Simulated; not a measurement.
Os I, configuration [Xe] 4f14 5d5 6s2 6p1 (not the ground configuration).

Calculated with a radial shooting solver on a logarithmic mesh with Libxc functionals: Dirac Kohn-Sham, PBE, spin-unpolarised, spherical densities, finite nucleus; open shells fill j = l - 1/2 first; Fermi nuclear charge, rms radius 5.4126 fm.

Energy parts (eV):
part                       energy
total                  -470171.71
kinetic                 533431.88
electron-nucleus      -1177602.29
Hartree                 183267.70
exchange-correlation     -9269.00

Orbitals (lengths in bohr, moments of r in powers of bohr):
| orbital | occ. | eigenvalue (eV) | <r> | <r^2> |
|---|---|---|---|---|
| 1s1/2 | 2 | -73738.89 | 0.01774 | 0.0004336 |
| 2s1/2 | 2 | -12836.78 | 0.07427 | 0.006586 |
| 2p1/2 | 2 | -12293.08 | 0.06130 | 0.004685 |
| 2p3/2 | 4 | -10761.95 | 0.06950 | 0.005880 |
| 3s1/2 | 2 | -2989.919 | 0.1934 | 0.04290 |
| 3p1/2 | 2 | -2746.066 | 0.1835 | 0.03926 |
| 3p3/2 | 4 | -2412.170 | 0.1986 | 0.04577 |
| 3d3/2 | 4 | -2002.717 | 0.1734 | 0.03533 |
| 3d5/2 | 6 | -1930.387 | 0.1781 | 0.03711 |
| 4s1/2 | 2 | -633.8199 | 0.4318 | 0.2107 |
| 4p1/2 | 2 | -531.3667 | 0.4357 | 0.2163 |
| 4p3/2 | 4 | -452.9452 | 0.4693 | 0.2505 |
| 4d3/2 | 4 | -284.6172 | 0.4825 | 0.2697 |
| 4d5/2 | 6 | -270.0910 | 0.4938 | 0.2823 |
| 5s1/2 | 2 | -94.9329 | 1.005 | 1.135 |
| 5p1/2 | 2 | -63.2669 | 1.096 | 1.360 |
| 4f5/2 | 6 | -57.0942 | 0.5523 | 0.3761 |
| 4f7/2 | 8 | -54.2884 | 0.5604 | 0.3876 |
| 5p3/2 | 4 | -50.9424 | 1.195 | 1.617 |
| 5d3/2 | 4 | -9.7456 | 1.697 | 3.425 |
| 5d5/2 | 1 | -8.6129 | 1.765 | 3.719 |
| 6s1/2 | 2 | -7.7519 | 2.844 | 9.213 |
| 6p1/2 | 1 | -2.7380 | 3.837 | 17.22 |
| 6p3/2 | 0 | -2.0042 | 4.359 | 22.31 |

The highest occupied level is 6p1/2 at -2.738 eV. Summed over all electrons, <r^2> = 75.27 bohr^2, which gives a Langevin (diamagnetic) susceptibility term of -59.6 x 10^-6 cm^3/mol.

Cost: the calculation behind this needed 0.2 s of wall time on one thread (processor not recorded).
